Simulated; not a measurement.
Values are calculated unless marked as measured or tabulated.
Species: Md II. Configuration: [Rn] 5f12 7s2 (not the ground configuration). Level of theory: Dirac Kohn-Sham, PBE, spin-unpolarised, spherical densities, finite nucleus; open shells are shared between the two j in proportion to 2j + 1; Fermi nuclear charge, rms radius 5.89 fm (estimated from 0.836 A^(1/3) + 0.57 fm) (a radial shooting solver on a logarithmic mesh with Libxc functionals).

Spin-orbit splittings of the eigenvalues, e(l+1/2) - e(l-1/2), with zeta = 2 splitting/(2l+1) and mean radii in bohr:

shell  occ.  splitting (eV)  zeta (eV)  <r> j=l-1/2  <r> j=l+1/2
2p        6            6158       4105      0.03877      0.05031
3p        6            1453      968.8       0.1188       0.1394
3d       10           277.0      110.8       0.1196       0.1255
4p        6           396.2      264.2       0.2712       0.3103
4d       10           69.94      27.98       0.3037       0.3148
4f       14           19.55      5.585       0.2970       0.3023
5p        6           103.5      69.03       0.5724       0.6542
5d       10           15.29      6.118       0.7129       0.7406
5f       12           2.256     0.6447        1.027        1.062
6p        6           16.40      10.94        1.352        1.623

Timing: the run behind this needed 0.17 s (wall time) on one thread (processor not recorded).
